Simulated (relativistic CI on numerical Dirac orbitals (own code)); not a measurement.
Computed by Dirac-Coulomb-Breit CI, orbitals from a KLI potential per configuration, model QED, unscaled Slater integrals (own radial code, finite nucleus).

The strongest absorption lines from the ground level of an ion, among the configurations computed and to levels below about 345 eV (vacuum wavelength in Å, gf): 35.958 (0.098), 36.286 (0.061), 37.809 (0.064), 38.307 (0.083), 44.085 (0.75), 44.701 (0.7), 44.801 (0.63), 46.657 (0.062).

Task: Which ion is it?
A. Hg XXXIX
B. Ra XLVII
C. Ra XLIX
D. Ra XLV

Result: B. Ra XLVII has 42 electrons and the ground level 4s²4p⁶4d⁶ ³F4; the strongest line goes to 4s²4p⁶4d⁵4f ³G°5. The pattern of lines fixes the number of electrons, and along that sequence the line energies rise steadily with the charge (about as its square where n changes within one kind of shell, about linearly where n is kept but much faster in heavy ions where fine structure, which grows about as Z⁴, sets the gap, and irregularly where shells cross), which fixes Z. Configurations outside the model, such as inner-shell arrays, can give stronger lines. At this charge energies of transitions that change n are usually good to better than 1 %, and those within a shell (Δn = 0) to a few per cent.

LS names give the leading component of a level, which can be under half, so a name can repeat, a term be missing and a line seem to break the LS rules.

The calculation behind this needed 4.5 s of wall time on one thread (processor not recorded).
